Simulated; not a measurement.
Polarisabilities and homonuclear dispersion coefficients (atomic units). All-electron calculation, scalar-relativistic Kohn-Sham, LB94 model potential, spin-polarised, spherical densities, finite nucleus; open shells are filled with parallel spins first (spin-orbit coupling, left out, can overturn this in heavy ions); Fermi nuclear charge, rms radius of each element as measured or else 0.836 A^(1/3) + 0.57 fm. Program: a radial shooting solver on a logarithmic mesh with Libxc functionals. Response by self-consistent Sternheimer equations with the Hartree and adiabatic LDA kernel, the relativistic mass of each level held fixed and spin-orbit coupling left out. For heavy and open-shell atoms this level of theory can miss by tens of per cent. "Uncoupled" leaves out the induced potential. Quadrupole and octupole values are given only where no p, d or f shell is open.

species      configuration  alpha1 (bohr^3)  alpha1, uncoupled  alpha2 (bohr^5)  alpha3 (bohr^7)     C6     C8  recommended alpha1
Tm           [Xe] 4f13 6s2            100.5              177.9                -                -   1239      -          144 +/- 15
B+                [He] 2s2            10.92              21.28            29.56            178.0  28.81  539.3                   -
Ba3+     [Kr] 4d10 5s2 5p5            8.273              13.97                -                -  52.02      -                   -
Ca+               [Ar] 4s1            58.19              73.01            205.7             6804  373.4  12890                   -
Zr2+              [Kr] 4d2            11.10              15.16                -                -  55.11      -                   -
Th            [Rn] 6d2 7s2            119.6              217.1                -                -   2023      -          217 +/- 54
N+            [He] 2s2 2p2            3.827              5.548                -                -  8.067      -                   -

Recommended values: Schwerdtfeger and Nagle, table of static dipole polarisabilities (2023 update), measured or computed.

Cost: 7 timed runs behind this needed 0.14 to 1.9 s of wall time each (median 0.83 s), on one thread (processor not recorded).
